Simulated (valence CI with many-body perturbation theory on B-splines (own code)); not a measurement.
**Ladder of approximations for Rn80+**

Calculated by relativistic CI+MBPT: four valence electrons over a frozen Dirac-Fock core [He], radial functions for each j: 11 s, 11 p, 9 d, 7 f, 5 g, 2 h, 1 i, with the one-electron correlation potential Σ1, the two-electron term Σ2, the three-electron term Σ3, Breit, model QED; selected CI, second order for the rest (own B-spline code, finite nucleus).

The last digits are not significant, and no measured levels were compared; by estimate large intervals hold to a few tenths of a per cent, small ones and those within an open d or f shell to about a per cent.

Each rung adds one term. CI alone is the Dirac-Coulomb CI over the frozen core; QED comes last and gives the full result, which names the levels. Energies are above (2s^2 2p1/2^2) J=0 on the same rung, in × 10³ cm⁻¹.

Levels are named by their leading jj configuration (3d3/2^4 stands for four electrons in 3d with j = 3/2), which in mixed levels can hold well under half, so a name can repeat and another be missing. Letters in brackets count levels of one name in rising energy.

```
                     Level  CI alone
    (2s^2 2p1/2 2p3/2) J=1     23450
    (2s^2 2p1/2 2p3/2) J=2     23698
    (2s 2p1/2^2 2p3/2) J=2     26677
    (2s 2p1/2^2 2p3/2) J=1     27508
        (2s^2 2p3/2^2) J=2     47378
        (2s^2 2p3/2^2) J=0     47896
(2s 2p1/2 2p3/2^2) J=2 [a]     49822
    (2s 2p1/2 2p3/2^2) J=3     50368
    (2s 2p1/2 2p3/2^2) J=0     50789
(2s 2p1/2 2p3/2^2) J=1 [a]     51090
(2s 2p1/2 2p3/2^2) J=2 [b]     51244
(2s 2p1/2 2p3/2^2) J=1 [b]     51185
     (2p1/2^2 2p3/2^2) J=2     54532
     (2p1/2^2 2p3/2^2) J=0     55065
          (2s 2p3/2^3) J=2     74300
          (2s 2p3/2^3) J=1     75124
```

(1) What do these energies become with core correlation, Breit and QED?

(2) How does the ionisation energy move along the ladder, and which term matters most?

Results:

(1) (2s^2 2p1/2 2p3/2) J=1 23149 (-301.67); (2s^2 2p1/2 2p3/2) J=2 23290 (-407.98); (2s 2p1/2^2 2p3/2) J=2 26302 (-374.49); (2s 2p1/2^2 2p3/2) J=1 27176 (-331.78); (2s^2 2p3/2^2) J=2 46747 (-630.59); (2s^2 2p3/2^2) J=0 47383 (-512.78); (2s 2p1/2 2p3/2^2) J=2 [a] 49186 (-636.84); (2s 2p1/2 2p3/2^2) J=3 49561 (-806.75); (2s 2p1/2 2p3/2^2) J=0 50245 (-544.10); (2s 2p1/2 2p3/2^2) J=1 [a] 50467 (-622.97); (2s 2p1/2 2p3/2^2) J=2 [b] 50521 (-722.70); (2s 2p1/2 2p3/2^2) J=1 [b] 50570 (-614.63); (2p1/2^2 2p3/2^2) J=2 53855 (-677.32); (2p1/2^2 2p3/2^2) J=0 54508 (-557.35); (2s 2p3/2^3) J=2 73381 (-918.28); (2s 2p3/2^3) J=1 74245 (-878.48).

(2) CI alone 26386, + Σ1 26387, + Σ2 26387, + Σ3 26387, + Breit 26318, + QED 26315 eV. The largest step is Breit, -69 eV. NIST lists 26310 ± 150 eV (theoretical).

The run behind this took 3.4 min of wall time on one thread of Arm Neoverse V2. The host was shared with other jobs.
